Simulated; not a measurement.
Species: Rf+. Configuration: [Rn] 5f14 6d1 7s2.

All-electron calculation, Dirac Kohn-Sham, LDA (Slater exchange, Perdew-Wang correlation), spin-unpolarised, spherical densities, finite nucleus; open shells fill j = l - 1/2 first; Fermi nuclear charge, rms radius 5.95 fm (estimated from 0.836 A^(1/3) + 0.57 fm). Program: a radial shooting solver on a logarithmic mesh with Libxc functionals.

Energy parts (eV):
part                       energy
total                 -1052923.20
kinetic                1396153.92
electron-nucleus      -2817325.57
Hartree                 384214.22
exchange-correlation    -15965.78

Orbitals (lengths in bohr, moments of r in powers of bohr):
orbital  occ.  eigenvalue (eV)   <1/r>  small-component weight
1s1/2       2        -157017.9   155.6                1.71e-01
2s1/2       2        -30813.01   40.65                4.13e-02
2p1/2       2        -29912.72   40.85                4.17e-02
2p3/2       4        -22728.75   26.31                3.32e-02
3s1/2       2        -8076.615   14.52                1.44e-02
3p1/2       2        -7647.846   14.48                1.44e-02
3p3/2       4        -5940.758   10.61                1.19e-02
3d3/2       4        -5264.596   10.51                1.18e-02
3d5/2       6        -4947.206   9.847                1.12e-02
4s1/2       2        -2205.160   6.220                5.48e-03
4p1/2       2        -2001.560   6.126                5.40e-03
4p3/2       4        -1529.827   4.798                4.41e-03
4d3/2       4        -1208.989   4.631                4.19e-03
4d5/2       6        -1127.345   4.394                3.98e-03
4f5/2       6        -704.2536   4.168                3.63e-03
4f7/2       8        -681.0477   4.079                3.54e-03
5s1/2       2        -528.6405   2.851                1.97e-03
5p1/2       2        -441.8491   2.742                1.87e-03
5p3/2       4        -314.6343   2.225                1.48e-03
5d3/2       4        -187.7248   2.009                1.25e-03
5d5/2       6        -169.1567   1.910                1.16e-03
6s1/2       2         -85.0245   1.192                4.92e-04
6p1/2       2         -57.9444   1.069                4.04e-04
6p3/2       4         -37.3502  0.8443                2.69e-04
5f5/2       6         -27.1037   1.428                6.93e-04
5f7/2       8         -24.1097   1.384                6.57e-04
7s1/2       2         -12.6408  0.4166                6.63e-05
6d3/2       1         -10.2492  0.5460                1.09e-04
6d5/2       0          -9.1342  0.5059                9.25e-05

The highest occupied level is 6d3/2 at -10.249 eV. Summed over all electrons, <r^2> = 71.02 bohr^2, which gives a Langevin (diamagnetic) susceptibility term of -56.2 x 10^-6 cm^3/mol.

Run on one thread of a shared host, so times are rough (Arm Neoverse V2): 0.2 s of CPU time, 0.2 s wall, 15 iterations on 2398 mesh points.
